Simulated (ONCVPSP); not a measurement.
## Plane-wave convergence, ONCV potential for Cf (Z = 98)

* Element: californium
* Generator: ONCVPSP 4.0.1
* Type: optimised norm-conserving Vanderbilt (ONCV)
* Functional: PBE
* Relativity: fully relativistic
* Frozen core: [Xe] 4f14 5d10 5f9
* Valence charge: 11
* Reference configuration: 6s2 6p6 6d1 7s2
* Partial waves: 6s+7s: rc 2.20 bohr, ncon 3, nbas 6, qcut 4.7 1/bohr, 2 projectors; 6p: rc 1.95 bohr, ncon 4, nbas 8, qcut 6.5 1/bohr, 2 projectors, debl 3.5 Ha; 6d: rc 3.50 bohr, ncon 4, nbas 9, qcut 3.9 1/bohr, 3 projectors, debl 1 Ha
* Local potential: polynomial inside 1.80 bohr (lpopt 3, dvloc0 6 Ha)
* Core correction: Teter function, fcfact 2.25, rcfact 1.6

Open shells are filled in proportion to 2j + 1.

Q: For each optimised wave give the share of its norm inside rc, the residual kinetic energy above qcut (Ha) and the cutoffs (Ha) for errors of 10, 1, 0.1 and 0.01 mHa per electron.

A:

```csv
wave,norm inside rc,residual KE,10 mHa,1 mHa,0.1 mHa,0.01 mHa
6s,0.972,3.0e-05,3.2,7.7,9.8,21.9
7s,0.085,5.7e-05,2.8,7.9,10.6,24.0
6p j=3/2,0.707,8.2e-06,11.5,15.6,18.4,20.9
p projector 2 j=3/2,0.116,9.8e-05,13.2,17.7,21.1,46.4
6p j=1/2,0.861,1.1e-05,9.1,15.3,18.4,22.3
p projector 2 j=1/2,0.162,1.7e-04,12.4,17.9,24.8,64.6
6d j=5/2,0.629,2.2e-06,3.7,5.0,6.2,7.2
d projector 2 j=5/2,0.249,1.9e-05,4.6,5.9,7.0,8.0
d projector 3 j=5/2,0.237,3.1e-04,5.4,6.9,8.5,12.1
6d j=3/2,0.708,4.2e-06,4.0,5.3,6.5,7.5
d projector 2 j=3/2,0.260,3.6e-05,4.8,6.2,7.2,10.9
d projector 3 j=3/2,0.238,5.0e-04,5.7,7.1,9.5,15.6
```

The occupied waves need 16 Ha and 18 Ha for 1 and 0.1 mHa. 2 of 4 tests not solved or not reliable.

Run time: the ONCVPSP run behind this needed 7.9 s of wall time on one thread (processor not recorded).
